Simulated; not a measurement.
Values are calculated unless marked as measured or tabulated.
Question: Ionisation ladder of californium, from Cf44+ to Cf65+. Each ion is in the ground configuration listed by NIST, and IE = E(next ion) - E(this ion). Code: a radial shooting solver on a logarithmic mesh with Libxc functionals. Model: Dirac Kohn-Sham, relativistic LDA (MacDonald-Vosko exchange, VWN5 correlation), spin-unpolarised, spherical densities, finite nucleus; open shells fill j = l - 1/2 first; Fermi nuclear charge, rms radius 5.84 fm (estimated from 0.836 A^(1/3) + 0.57 fm).

| species | configuration | IE, Delta-SCF (eV) | -e(HOMO) (eV) | HOMO | <r> HOMO (bohr) |
|---|---|---|---|---|---|
| Cf44+ | [Kr] 4d10 4f8 | 2191.7 | 2152.8 | 4f7/2 | 0.287 |
| Cf45+ | [Kr] 4d10 4f7 | ? | 2230.7 | 4f7/2 | 0.285 |
| Cf46+ | [Kr] 4d10 4f6 | ? | 2331.0 | 4f5/2 | 0.279 |
| Cf47+ | [Kr] 4d10 4f5 | 2452.7 | 2411.8 | 4f5/2 | 0.276 |
| Cf48+ | [Kr] 4d10 4f4 | 2535.1 | 2493.8 | 4f5/2 | 0.274 |
| Cf49+ | [Kr] 4d10 4f3 | 2618.6 | 2576.7 | 4f5/2 | 0.272 |
| Cf50+ | [Kr] 4d10 4f2 | 2703.0 | 2660.6 | 4f5/2 | 0.269 |
| Cf51+ | [Kr] 4d10 4f1 | 2788.5 | 2745.6 | 4f5/2 | 0.267 |
| Cf52+ | [Kr] 4d10 | 3185.1 | 3146.1 | 4d5/2 | 0.294 |
| Cf53+ | [Kr] 4d9 | 3263.6 | 3224.3 | 4d5/2 | 0.292 |
| Cf54+ | [Kr] 4d8 | 3342.7 | 3303.0 | 4d5/2 | 0.290 |
| Cf55+ | [Kr] 4d7 | 3422.3 | 3382.4 | 4d5/2 | 0.289 |
| Cf56+ | [Kr] 4d6 | ? | 3462.3 | 4d5/2 | 0.287 |
| Cf57+ | [Kr] 4d5 | 3583.2 | 3542.8 | 4d5/2 | 0.286 |
| Cf58+ | [Kr] 4d4 | ? | 3706.8 | 4d3/2 | 0.277 |
| Cf59+ | [Kr] 4d3 | 3832.5 | 3790.5 | 4d3/2 | 0.276 |
| Cf60+ | [Kr] 4d2 | 3917.0 | 3874.7 | 4d3/2 | 0.274 |
| Cf61+ | [Kr] 4d1 | 4002.0 | 3959.4 | 4d3/2 | 0.273 |
| Cf62+ | [Kr] | 4328.9 | 4288.3 | 4p3/2 | 0.286 |
| Cf63+ | [Ar] 3d10 4s2 4p5 | 4410.3 | 4369.5 | 4p3/2 | 0.284 |
| Cf64+ | [Ar] 3d10 4s2 4p4 | 4491.8 | 4451.0 | 4p3/2 | 0.283 |
| Cf65+ | [Ar] 3d10 4s2 4p3 | 4573.5 | 4532.7 | 4p3/2 | 0.282 |

Estimate the withheld Delta-SCF values.

Answer: Cf45+: 2270.1 eV (NIST 2220); Cf46+: 2371.3 eV (NIST 2320); Cf56+: 3502.5 eV (NIST 3503); Cf58+: 3748.6 eV (NIST 3747).

Beside tabulated values, note that spin-unpolarised runs miss the spin-polarisation part of the exchange energy of open shells.

Timing: 23 timed runs behind this took 0.09 to 0.13 s of wall time each (median 0.1 s), on one thread (processor not recorded).
